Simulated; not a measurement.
Results of a calculation; reference values are marked as such.
Polarisability of the hassium ion Hs+, [Rn] 5f14 6d5 7s2, at imaginary frequency. Code: a radial shooting solver on a logarithmic mesh with Libxc functionals. Model: scalar-relativistic Kohn-Sham, PBE, spin-polarised, spherical densities, finite nucleus; open shells are filled with parallel spins first (spin-orbit coupling, left out, can overturn this in heavy ions); Fermi nuclear charge, rms radius 5.97 fm (estimated from 0.836 A^(1/3) + 0.57 fm). Response by self-consistent Sternheimer equations with the Hartree and adiabatic LDA kernel, the relativistic mass of each level held fixed and spin-orbit coupling left out.

w (hartree)  alpha1(iw) (bohr^3)
0.00266                    28.38
0.0143                     28.34
0.0360                     28.16
0.0697                     27.58
0.118                      26.23
0.186                      23.75
0.280                      20.08
0.413                      15.72
0.605                      11.44
0.892                      7.773
1.35                       4.907
2.12                       2.827
3.59                       1.426
6.94                      0.5649
17.5                      0.1298

Static values: alpha1 = 28.38 bohr^3 (4.205 angstrom^3; uncoupled 55.53). C6 = 304.9, triple-dipole C9 = 5932 atomic units. One-pole (London) frequency 4 C6 / (3 alpha1^2) = 0.505 hartree, against 0.521 for minus the highest occupied eigenvalue.

Run time: the run behind this took 2.7 s of wall time on one thread (processor not recorded).
